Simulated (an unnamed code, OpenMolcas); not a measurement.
## A ladder of methods for C5H9NO (N-methylpyrrolidone (NMP))

C5H9NO: 16 atoms, total charge 0, spin state singlet. As SMILES, `CN1CCCC1=O`. The coordinates come from a PBE0-D4/def2-TZVP relaxation. This is one conformer, not always the lowest.

```xyz
16

C    -0.4412   -1.7149   -1.1813
N    -0.1554   -0.5170   -0.4502
C     0.8833   -0.4493    0.5473
C     0.9445    1.0409    0.8908
C    -0.4566    1.5455    0.5689
C    -0.9857    0.5619   -0.4573
O    -1.9756    0.6868   -1.1448
H    -1.2920   -1.5145   -1.8321
H     0.4168   -2.0165   -1.7895
H    -0.6950   -2.5420   -0.5081
H     0.6252   -1.0622    1.4233
H     1.8298   -0.8283    0.1506
H     1.6751    1.5321    0.2445
H     1.2458    1.2125    1.9240
H    -0.4952    2.5616    0.1781
H    -1.1239    1.5033    1.4357
```

Each level gives the HOMO–LUMO gap (eV). The values are calculated.

```tsv
level	kind	program	value (eV)	CPU time
SVWN5/6-31G* (spherical functions)	LDA	unnamed code	5.31	11 s
revPBE/6-31G* (spherical functions)	GGA	unnamed code	5.37	16 s
M06-L/6-31G* (spherical functions)	meta-GGA	OpenMolcas	5.94	-
r2SCAN/6-31G* (spherical functions)	meta-GGA	unnamed code	5.92	31 s
BHLYP/6-31G* (spherical functions)	global hybrid	OpenMolcas	10.42	-
M06-2X/6-31G* (spherical functions)	hybrid meta-GGA	OpenMolcas	10.27	-
PBE0/6-31G* (spherical functions)	global hybrid	unnamed code	7.94	20 s
wB97X/6-31G* (spherical functions)	range-separated hybrid	unnamed code	12.61	60 s
```

The values span 5.31 to 12.61 eV. Orbital gaps aren't excitation energies; they tend to grow with the share of exact exchange. CPU times are rough (shared hosts, several kinds of processor): they show what a rung costs within a factor of a few.

Hardware used for the timed runs behind this: one thread of Arm Neoverse V2 or Intel Xeon 6975P-C (Granite Rapids). The machines were shared with other jobs. The unnamed code was a development build.
